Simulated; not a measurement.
**Abstraction of Cl: SbH2Cl + Si(CH3)(SiH3)Cl → SbH2 + Si(CH3)(SiH3)Cl2**

Gas-phase species: SbH2Cl `[Cl][SbH2]`, singlet; Si(CH3)(SiH3)Cl, doublet; SbH2 `[SbH2]`, doublet; Si(CH3)(SiH3)Cl2, singlet. A radical takes Cl: the energy is the difference in strength between the Sb–Cl bond broken and the Si–Cl bond made.

Shapes, held fixed at every level: PBE0-D4/def2-TZVP. Programs: an electronic-structure code. The zero-point and thermal change to 298 K, harmonic and unscaled (PBE0-D4/def2-TZVP), is -1.3 kJ/mol.

| level | kind | ΔH(298 K) (kJ/mol) | less CCSD(T)/def2-TZVPP |
| --- | --- | --- | --- |
| MP2/def2-SVP | perturbation theory | -166.5 | -16.8 |
| MP2/def2-TZVPP | perturbation theory | -156.2 | -6.5 |
| SPW92/def2-TZVPP | LDA | -127.9 | +21.8 |
| PBE-D4/def2-TZVPP | GGA | -122.5 | +27.2 |
| BHLYP-D4/def2-TZVPP | global hybrid | -144.6 | +5.1 |
| PBE0-D4/def2-TZVPP | global hybrid | -134.7 | +15.0 |
| CCSD(T)/def2-TZVPP | coupled cluster or CI | -149.7 | 0.0 |

The highest level, CCSD(T)/def2-TZVPP, gives ΔH(298 K) = -149.7 kJ/mol; the levels span -166.5 to -122.5. The column of differences is taken from that level and isn't an error. No measured value is set beside it here. Open shells run unrestricted. For atoms past krypton def2 sets carry core potentials with scalar relativity. Outer-core shells of Sb are correlated, in sets that cover them unevenly.

Timing: 28 timed runs behind this (inputs of 3 to 11 atoms) took 0.3 s to 19 min of wall time each (median 2.7 s), on 2 to 4 threads of Arm Neoverse V2 (where recorded). Of these: PBE-D4/def2-TZVPP single point (4 runs), 0.55 to 3.6 s each; CCSD(T)/def2-TZVPP single point (4 runs), 1.8 s to 19 min each. This isn't a like-for-like benchmark. Some hosts were shared with other jobs. The program was a development build.
